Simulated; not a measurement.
Neutral seaborgium inside a hard spherical wall (all orbitals vanish at R), configuration held at [Rn] 5f14 6d4 7s2 and not refilled when levels cross. All-electron calculation, scalar-relativistic Kohn-Sham, PBE, spin-polarised, spherical densities, finite nucleus; open shells are filled with parallel spins first (spin-orbit coupling, left out, can overturn this in heavy ions); Fermi nuclear charge, rms radius 5.97 fm (estimated from 0.836 A^(1/3) + 0.57 fm). Program: a radial shooting solver on a logarithmic mesh with Libxc functionals. Eigenvalues in eV for spin up, with the zero of energy where the potential of the charges vanishes at infinity; a dash marks a level that is unbound or too diffuse for the functional's potential to be trusted. A positive occupied level is held by the wall or, in an anion where self-interaction has pushed it up, behind a barrier. The pressure on the wall is -dE/dV.

| R (bohr) | E (hartree) | kinetic (hartree) | e(6p) | e(5f) | e(7s) | e(6d) | e(7p, empty) | e(7d, empty) | pressure (GPa) |
|---|---|---|---|---|---|---|---|---|---|
| free | -40454.4717 | 51249.334 | -40.715 | -29.551 | -7.459 | -4.385 | -1.417 | - | 0 |
| 15 | -40454.4717 | 51249.334 | -40.715 | -29.551 | -7.459 | -4.385 | -1.413 | 1.247 | < 0.0001 |
| 12 | -40454.4717 | 51249.335 | -40.712 | -29.547 | -7.457 | -4.382 | -1.381 | 1.878 | 0.000559 |
| 8 | -40454.4678 | 51249.372 | -40.501 | -29.331 | -7.297 | -4.198 | -0.815 | 4.978 | 0.180 |
| 7 | -40454.4580 | 51249.449 | -40.163 | -28.980 | -7.029 | -3.903 | -0.150 | 7.189 | 0.818 |
| 6 | -40454.4235 | 51249.679 | -39.340 | -28.115 | -6.316 | -3.173 | 1.357 | 11.179 | 3.95 |
| 5 | -40454.2984 | 51250.374 | -37.419 | -26.054 | -4.358 | -1.382 | 5.060 | 19.158 | 21.1 |
| 3.5 | -40453.0967 | 51255.766 | -29.211 | -16.764 | 8.693 | 7.993 | 26.966 | 55.436 | 397 |
| 3 | -40451.4089 | 51262.984 | -22.526 | -9.060 | 23.506 | 17.023 | 49.590 | 87.420 | 1350 |
| 2.5 | -40446.7873 | 51282.300 | -8.931 | 5.739 | 57.831 | 36.285 | 97.651 | 149.76 | 5730 |

Run times: 10 timed runs behind this took 0.3 to 0.37 s of wall time each (median 0.33 s), on one thread (processor not recorded).
